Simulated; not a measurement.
A geometry optimisation was started from the structure below. C3H6Ge (intended: SMILES [GeH3][C]1=CC1), positions of Ge1 and C2 exchanged.

```xyz
10

Ge    -0.1953     0.0601    -0.0206
C      1.7222     0.0729     0.0507
C     -1.4575     0.7483    -0.2187
C     -1.4149    -0.6184     0.0795
H      2.2826    -0.9067    -1.0116
H      2.1870    -0.3702     1.4614
H      2.2383     1.5052    -0.2400
H     -2.0162     1.6517    -0.4363
H     -1.6363    -1.2780    -0.7844
H     -1.7099    -0.8648     1.1200
```
Charge 0, spin multiplicity 1.

The numbers are results of PBE0/def2-TZVP, restricted as run, not measurements.

After 10 energy evaluations the energy has fallen by 14.24 eV and it rearranges. Against the start: Newly counted as bonds: C2–H5 (1.55 → 1.09 Å), C2–H6 (1.55 → 1.09 Å), C2–H7 (1.55 → 1.09 Å). The end point (Cs): first-order saddle, 65i cm⁻¹. The lowest imaginary mode moves mainly H6, H5, H8, H7, C2. The symmetry of the start probably held the run here.
Displaced along the imaginary mode, the structure relaxes by a further 2.08 eV and now it rearranges. No longer counted as bonds: Ge1–C4 (1.96 → 2.86 Å). The end point (Cs): minimum.

Final geometry:
Distances (Å): Ge1–C2 1.994, Ge1–C3 1.972, C2–H5 1.090, C2–H6 1.096, C2–H7 1.096, C3–C4 1.336, C3–H8 1.091, C4–H9 1.088, C4–H10 1.088; angles (°): C2–Ge1–C3 96.7, Ge1–C2–H5 113.0, Ge1–C2–H6 109.4, Ge1–C2–H7 109.5, H5–C2–H6 109.0, H5–C2–H7 109.0, H6–C2–H7 106.7, Ge1–C3–C4 118.6, Ge1–C3–H8 123.1, C4–C3–H8 118.3, C3–C4–H9 121.1, C3–C4–H10 123.1, H9–C4–H10 115.8.

The intended structure (SMILES [GeH3][C]1=CC1) lies 1.21 eV higher at this level. Bonds are judged by distance (1.2 times the sum of covalent radii, 1.32 for bridging hydrogen, 1.5 where pieces are held stiffly; atoms across a flat four-ring of two O, N, S or halogen bridges, and doubly bridged s-block atoms, are not joined).
